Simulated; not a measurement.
Og, configuration [Rn] 5f14 6d10 7s2 7p6 (a chosen configuration; the ground configuration is not known). Method: Dirac Kohn-Sham, LDA (Slater exchange, Perdew-Wang correlation), spin-unpolarised, spherical densities, finite nucleus; Fermi nuclear charge, rms radius 6.14 fm (estimated from 0.836 A^(1/3) + 0.57 fm); computed with a radial shooting solver on a logarithmic mesh with Libxc functionals.

Radial electron density D(r) = 4 pi r^2 rho(r):

```
   r/bohr * D(r) (the largest magnitude, 249, reaches the edge; | marks zero)
0.0005003 |           *
0.0005872 |             *
 0.000689 |                *
0.0008086 |                  *
0.0009489 |                     *
 0.001114 |                         *
 0.001296 |                            *
 0.001521 |                                *
 0.001785 |                                   *
 0.002095 |                                       *
 0.002458 |                                          *
 0.002885 |                                              *
 0.003386 |                                                *
 0.003973 |                                                  *
 0.004662 |                                                  *
 0.005471 |                                                  *
 0.006421 |                                                *
 0.007535 |                                              *
 0.008772 |                                           *
  0.01029 |                                         *
  0.01208 |                                        *
  0.01418 |                                         *
  0.01664 |                                           *
  0.01952 |                                               *
  0.02291 |                                                  *
  0.02688 |                                                    *
  0.03155 |                                                    *
  0.03702 |                                                *
  0.04345 |                                             *
  0.05099 |                                            *
  0.05983 |                                               *
  0.06965 |                                                   *
  0.08174 |                                                      *
  0.09592 |                                                   *
   0.1126 |                                            *
   0.1321 |                                       *
    0.155 |                                       *
   0.1819 |                                          *
   0.2135 |                                         *
   0.2505 |                                 *
    0.294 |                        *
    0.345 |                  *
   0.4049 |                  *
   0.4751 |                  *
   0.5531 |                *
   0.6491 |            *
   0.7617 |        *
   0.8939 |      *
    1.049 |    *
    1.231 |   *
    1.445 |  *
    1.695 | *
    1.989 |*
    2.334 |*
     2.74 |*
    3.215 *
    3.743 *
    4.392 *
    5.154 *
    6.048 *
    7.098 *
    8.329 *
    9.775 *
```

D(r) has 5 maxima, at r = 0.00470, 0.0278, 0.0817, 0.194, 0.442 bohr, and minima at 0.0124, 0.0490, 0.141, 0.377 bohr, inside which lie 2.36, 10.38, 30.20, 63.89 electrons.

Cost: the calculation behind this took 0.22 s (wall time) on one thread (processor not recorded).
